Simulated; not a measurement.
Consider the ligand exchange at a Ge–O bond: `[F][GeH2][O]C(F)(F)F` + H₂S → `[F][GeH2][SH]` + `OC(F)(F)F`.

Computed with an electronic-structure code on PBE0-D4/def2-TZVP structures; ΔE is electronic, products minus reactants. CCSD(T)/CBS is the MP2 limit (def2-TZVPP, def2-QZVPP) plus CCSD(T) − MP2 in def2-TZVPP, frozen cores. This one scheme is used for every species. DFT in def2-TZVPP. For Ge outer-core shells are correlated without core-valence functions, which leaves a few kJ/mol of doubt a bond. Scalar relativity is left out up to krypton. One conformer a species, not always the lowest.

`[F][GeH2][O]C(F)(F)F`:

```xyz
9

F     1.458   -1.622   -0.652
Ge    0.393   -1.210    0.641
O    -0.811   -0.073   -0.044
C    -0.528    1.131   -0.533
F    -1.534    1.968   -0.299
F     0.579    1.662    0.022
F    -0.325    1.100   -1.851
H    -0.450   -2.429    0.991
H     1.219   -0.528    1.725
```

H₂S:

Cartesian coordinates in Å:
```
S 0.469 0.394 0.090
H 0.317 -0.926 0.272
H -0.787 0.531 -0.361
```

`[F][GeH2][SH]`:

Cartesian coordinates in Å:
```
F 0.325 1.538 -1.011
Ge 0.472 -0.022 -0.253
S -0.802 -0.083 1.539
H 0.014 -1.025 -1.316
H 1.928 -0.149 0.200
H -1.937 -0.259 0.841
```

`OC(F)(F)F`:

Z-matrix (Å, degrees):
```
C
F 1 1.340
F 1 1.319 2 108.6
O 1 1.341 2 112.3 3 -120.0
F 1 1.340 2 106.5 3 116.8
H 4 0.964 1 109.1 2 -59.9
```

| level | ΔE (kJ/mol) |
| --- | --- |
| PBE | -23.2 |
| MP2/CBS(def2) | -13.5 |

Task: What does CCSD(T)/CBS give? (Best estimate.)

Result: the program gave: -10.9 kJ/mol. The listed levels differ from it by -12.3, -2.6 kJ/mol.

Largest T1 diagnostic among the species: 0.012.

In def2-TZVPP, CCSD(T) changes the Hartree–Fock value by −3.4 kJ/mol (the triples alone add −0.9 kJ/mol) and MP2 changes it by −6.0 kJ/mol.

CCSD(T)/CBS has its own doubt, a few kJ/mol and more with outer-core shells, so smaller differences from it don't rank the levels.

Wall times of runs on species here (3 to 9 atoms): PBE0-D4/def2-TZVPP single point (4 runs), 0.25 to 9 s each on 2 threads; MP2/def2-QZVPP single point (3 runs), 11 to 17 s each on 2 threads, plus one NVIDIA H100 GPU for one of the runs; PBE0-D4/def2-TZVP relaxation (4 runs), 0.6 to 49 s each on 2 threads, plus one NVIDIA H100 GPU for one of the runs; PBE0-D4/def2-TZVP vibrational analysis (3 runs), 2.9 to 60 s each on 2 threads. The processor was AMD EPYC 7R13 (where recorded). Some hosts and some GPUs were shared with other jobs. The program was a development build.
